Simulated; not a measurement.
Species: the francium ion Fr26+. Configuration: [Kr] 4d10 4f14 5d1 (not the ground configuration).

Calculated with a radial shooting solver on a logarithmic mesh with Libxc functionals: Dirac Kohn-Sham, LDA (Slater exchange, Perdew-Wang correlation), spin-unpolarised, spherical densities, finite nucleus; open shells fill j = l - 1/2 first; Fermi nuclear charge, rms radius 5.6951 fm.

Energy parts (eV):
| part | energy |
|---|---|
| total | -653374.70 |
| kinetic | 778441.67 |
| electron-nucleus | -1624656.03 |
| Hartree | 203544.94 |
| exchange-correlation | -10705.28 |

Orbitals (lengths in bohr, moments of r in powers of bohr; <r^-3> diverges for s and p1/2; r(max) is where P^2 peaks):
| orbital | occ. | eigenvalue (eV) | <r^4> | r(max) | <r> | <r^-3> |
|---|---|---|---|---|---|---|
| 1s1/2 | 2 | -101744.3 | 2.633e-07 | 0.008961 | 0.01481 | - |
| 2s1/2 | 2 | -19170.08 | 0.00003666 | 0.05280 | 0.06150 | - |
| 2p1/2 | 2 | -18498.20 | 0.00002124 | 0.03815 | 0.05010 | - |
| 2p3/2 | 4 | -15589.60 | 0.00003688 | 0.04645 | 0.05965 | 28890 |
| 3s1/2 | 2 | -5237.981 | 0.001307 | 0.1486 | 0.1598 | - |
| 3p1/2 | 2 | -4929.521 | 0.001116 | 0.1379 | 0.1504 | - |
| 3p3/2 | 4 | -4267.836 | 0.001670 | 0.1545 | 0.1677 | 7011 |
| 3d3/2 | 4 | -3763.229 | 0.001071 | 0.1192 | 0.1450 | 1242 |
| 3d5/2 | 6 | -3624.874 | 0.001205 | 0.1237 | 0.1502 | 985.6 |
| 4s1/2 | 2 | -1764.439 | 0.02662 | 0.3311 | 0.3476 | - |
| 4p1/2 | 2 | -1626.859 | 0.02727 | 0.3272 | 0.3464 | - |
| 4p3/2 | 4 | -1455.808 | 0.03904 | 0.3597 | 0.3803 | 1832 |
| 4d3/2 | 4 | -1231.642 | 0.04113 | 0.3479 | 0.3777 | 302.9 |
| 4d5/2 | 6 | -1199.215 | 0.04538 | 0.3573 | 0.3878 | 235.0 |
| 4f5/2 | 6 | -905.3483 | 0.04713 | 0.3060 | 0.3767 | 56.99 |
| 4f7/2 | 8 | -897.0527 | 0.04923 | 0.3101 | 0.3814 | 53.84 |
| 5d3/2 | 1 | -619.2065 | 0.6581 | 0.7706 | 0.7835 | 91.85 |
| 5d5/2 | 0 | -609.3479 | 0.7035 | 0.7857 | 0.7970 | 72.33 |

The highest occupied level is 5d3/2 at -619.21 eV. The density falls to 0.001 e/bohr^3 at r = 1.55 bohr.

The calculation behind this needed 0.12 s on one thread (processor not recorded).
